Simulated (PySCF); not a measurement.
A species of formula C8H12O has this rotational fingerprint, computed with PBE0/pcSseg-1 in PySCF (dipole) on a GFN2-xTB geometry, gas phase:

| Item | Value |
| --- | --- |
| Rotational constants | A = 2782, B = 1181, C = 889.8 MHz |
| Dipole components | \|μa\| = 0.07 D, \|μb\| = 0.87 D, \|μc\| = 1.14 D |
| Inertial defect | -41.48 u·Å² |
| κ | -0.69 |

Problem. Which candidate fits, each taken in the one conformer that was computed?
A. `[CH2:1]1[CH2:2][CH:3]1[C@H:4]1[CH2:5][C@@H:6]2[O:7][C@@H:8]2[CH2:9]1` with C2–C3–C4–C5 85°, C1–C2–C3–C4 109°, C3–C4–C5–C6 153°, C4–C5–C6–O7 45°, C5–C6–O7–C8 -98°
B. `[CH2:1]=[CH:2][C@@H:3]1[CH2:4][CH2:5][CH2:6][C@@H:7]2[O:8][C@H:9]12` with C1–C2–C3–C4 -118°, C2–C3–C4–C5 -174°, C3–C4–C5–C6 69°, C4–C5–C6–C7 -47°, C5–C6–C7–O8 82°
C. `[CH2:1]=[C:2]([CH3:3])[C:4](=[C:5]=[O:6])[CH2:7][CH2:8][CH3:9]` with C1–C2–C4–C5 179°, C2–C4–C7–C8 -78°, C4–C7–C8–C9 178°
D. `[CH2:1]=[C:2]1[CH2:3][C@@H:4]([C@@H:5]([CH3:6])[OH:7])[C:8]1=[CH2:9]` with C3–C4–C5–C6 176°, C4–C5–O7–H -64°
E. `[O:1]=[CH:2][C@H:3]1[CH:4]=[CH:5][CH2:6][CH2:7][CH2:8][CH2:9]1` with O1–C2–C3–C4 3°, C2–C3–C4–C5 -174°, C4–C5–C6–C7 -62°, C5–C6–C7–C8 78°, C6–C7–C8–C9 -67°

Solution. D. It is C=C1C[C@@H]([C@@H](C)O)C1=C, an asymmetric top, point group C1. The candidates at the same level (rigid rotor, commonest isotopes):

| SMILES | A (MHz) | B (MHz) | C (MHz) | μa (D) | μb (D) | μc (D) | Δ (u·Å²) | point group | rotor |
| --- | --- | --- | --- | --- | --- | --- | --- | --- | --- |
| C=C1C[C@@H]([C@@H](C)O)C1=C | 2782 | 1181 | 889.8 | 0.07 | 0.87 | 1.14 | -41.48 | C1 | asymmetric top |
| C=C[C@@H]1CCC[C@@H]2O[C@H]12 | 3083 | 1279 | 1011 | 0.50 | 1.18 | 1.38 | -59.39 | C1 | asymmetric top |
| C=C(C)C(=C=O)CCC | 2054 | 1121 | 775.8 | 0.81 | 0.88 | 0.04 | -45.60 | C1 | asymmetric top |
| O=C[C@H]1C=CCCCC1 | 3052 | 1174 | 907.2 | 2.62 | 1.63 | 0.74 | -38.95 | C1 | asymmetric top |
| C1CC1[C@H]1C[C@@H]2O[C@@H]2C1 | 4282 | 1022 | 922.8 | 0.83 | 0.00 | 1.75 | -64.74 | Cs | near-prolate asymmetric top |

`C1CC1[C@H]1C[C@@H]2O[C@@H]2C1` has A 54 % too high; `C=C[C@@H]1CCC[C@@H]2O[C@H]12` has C 14 % too high; `O=C[C@H]1C=CCCCC1` has A 10 % too high; `C=C(C)C(=C=O)CCC` has A 26 % too low. No structure here is proved a minimum.

Cost: 5 timed runs behind this (PBE0/pcSseg-1 NMR shielding; inputs of 21 atoms) took 34 s to 1.9 min of wall time each (median 37 s), on one thread of Arm Neoverse V1 or Intel Xeon at 2.5 GHz (where recorded). Some hosts were shared with other jobs, which can slow a run.
